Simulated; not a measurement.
The structure below was handed to an optimiser as a first guess. C5H11Si (intended: SMILES C=[C][Si](C)(C)C), torsions set: C1-C2-Si3-C4 = 120 deg, C4-Si3-C5-H12 = 180 deg.

```xyz
17

C      2.1674     1.8808    -0.3298
C      1.0516     1.2512    -0.1657
Si    -0.1862    -0.0913     0.0337
C     -1.0374     0.1381     1.7239
C     -1.4616     0.0584    -1.3782
C      0.6074    -1.8352    -0.0546
H      2.2305     2.9649    -0.3598
H      3.1311     1.3871    -0.4560
H     -1.6954    -0.6953     1.9509
H     -1.6353     1.0436     1.7424
H     -0.3093     0.2095     2.5252
H     -0.9920    -0.0700    -2.3485
H     -2.2359    -0.6973    -1.2866
H     -1.9483     1.0294    -1.3736
H      1.4679    -1.9090     0.6034
H     -0.0984    -2.6083     0.2365
H      0.9441    -2.0566    -1.0629
```
Charge 0, spin multiplicity 2.

Task: Where does a relaxation with PBE0/def2-TZVP, unrestricted take it?

Result: After 10 energy evaluations the energy has fallen by 1.49 kcal/mol and the intended bonds are there. The end point (Cs): minimum. The set torsions now read 120, 178°.

Final geometry:
Bonds (Å): C1–C2 1.303, C1–H7 1.092, C1–H8 1.094, C2–Si3 1.832, Si3–C4 1.873, Si3–C5 1.873, Si3–C6 1.878, C4–H9 1.094, C4–H10 1.092, C4–H11 1.093, C5–H12 1.093, C5–H13 1.094, C5–H14 1.092, C6–H15 1.093, C6–H16 1.094, C6–H17 1.093; angles (°): C2–C1–H7 122.6, C2–C1–H8 122.3, H7–C1–H8 115.1, C1–C2–Si3 162.5, C2–Si3–C4 108.1, C2–Si3–C5 108.1, C2–Si3–C6 110.3, C4–Si3–C5 110.7, C4–Si3–C6 109.8, C5–Si3–C6 109.8, Si3–C4–H9 110.6, Si3–C4–H10 111.1, Si3–C4–H11 111.0, H9–C4–H10 108.1, H9–C4–H11 108.0, H10–C4–H11 107.9, Si3–C5–H12 111.0, Si3–C5–H13 110.6, Si3–C5–H14 111.1, H12–C5–H13 108.0, H12–C5–H14 107.9, H13–C5–H14 108.1, Si3–C6–H15 111.2, Si3–C6–H16 110.4, Si3–C6–H17 111.2, H15–C6–H16 107.9, H15–C6–H17 108.0, H16–C6–H17 107.9.

At the end point <S²> = 0.76. Bonds are judged by distance (1.2 times the sum of covalent radii, 1.32 for bridging hydrogen, 1.5 where pieces are held stiffly; atoms across a flat four-ring of two O, N, S or halogen bridges, and doubly bridged s-block atoms, are not joined).
